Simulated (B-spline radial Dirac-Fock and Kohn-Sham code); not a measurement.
**X-ray lines that fill the 1s vacancy in Sg⁴⁺**

System: seaborgium as Sg⁴⁺ in the configuration [Rn] 5f14 6d2 (predicted ground configuration).

Model: one-electron (LDA, Dirac) transition rates at Dirac-Fock energies. Program: an atomic code on a B-spline grid.

```
line  multipole  energy (eV)  width (meV)  share (%)
K-L1         M1     131917.5          559      0.352
K-L2         E1     132949.8        49200       31.0
K-L3         E1     140818.9        72600       45.7
K-M1         M1     156008.1          181      0.114
K-M2         E1     156484.5         8420       5.30
K-M3         E1     158376.5        17300       10.9
K-M4         E2     159100.6          405      0.255
K-M5         E2     159442.3          419      0.264
K-N1         M1     162291.2         55.6     0.0350
K-N2         E1     162516.8         2170       1.37
K-N3         E1     163047.6         4820       3.04
K-N4         E2     163397.1          132     0.0830
K-N5         E2     163487.7          138     0.0867
K-O2         E1     164232.4          594      0.374
K-O3         E1     164374.5         1310      0.827
K-O4         E2     164518.5         33.1     0.0208
K-O5         E2     164539.5         34.1     0.0215
K-P2         E1     164677.0          116     0.0731
K-P3         E1     164704.1          232      0.146
```

The listed lines hold 100.0 % of the radiative rate. The radiative width is 159 eV in the length form and 163 eV in the velocity form; the two differ because the transition energies are not eigenvalue differences of the potential that gave the orbitals. Kα2/Kα1 is 0.677 and Kβ/Kα is 0.299.

Values without a named source are computed, but for edge energies of neutral atoms, which are taken from tables.
